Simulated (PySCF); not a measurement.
Ligand exchange on a metal centre used in film growth or etching (M(amd)X3, M = Zr). Isolated molecules, 0 K electronic values unless said otherwise. One relaxed conformer stands for each flexible species; it need not be the lowest. In the def2 sets, heavy atoms carry core potentials. All members: neutral, multiplicity 1. Level: B3LYP-D3(BJ)/def2-TZVP // BP86-D3(BJ)/def2-SVP (PySCF), beside PBE-D3(BJ)/def2-TZVP // BP86-D3(BJ)/def2-SVP (PySCF) at the same geometries. B3LYP has the VWN-RPA correlation part, as in Gaussian. 

| species | HOMO–LUMO gap, PBE (eV) | HOMO–LUMO gap, B3LYP-D3(BJ) (eV) |
|---|---|---|
| [Zr(formamidinato)(H)3] | 3.34 | 5.16 |
| [Zr(formamidinato)(Br)3] | 3.37 | 4.99 |
| [Zr(formamidinato)(Cl)3] | 3.48 | 5.14 |
| [Zr(formamidinato)(NH2)3] | 3.96 | withheld |
| [Zr(formamidinato)(F)3] | 4.10 | 5.82 |
| [Zr(formamidinato)(OH)3] | 4.28 | 6.00 |

Fit y = a + b·x, y being the HOMO–LUMO gap at the first level, to the 5 complete rows by least squares, with x = the PBE value in eV. Give a, b and the rms residual, and predict the withheld value.

Means of the 5 rows: x̄ = 3.714, ȳ = 5.422 eV. Σ(x − x̄)² = 0.78232 and Σ(x − x̄)(y − ȳ) = 0.79336, so b = 1.014 and a = ȳ − b·x̄ = 1.656 eV. The rms residual is 0.067 eV. At x = 3.96 the line gives 5.67 eV. The run for [Zr(formamidinato)(NH2)3] gave 5.69 eV, so the line is off by 0.02 eV, within twice the rms residual.

Codes: PySCF.
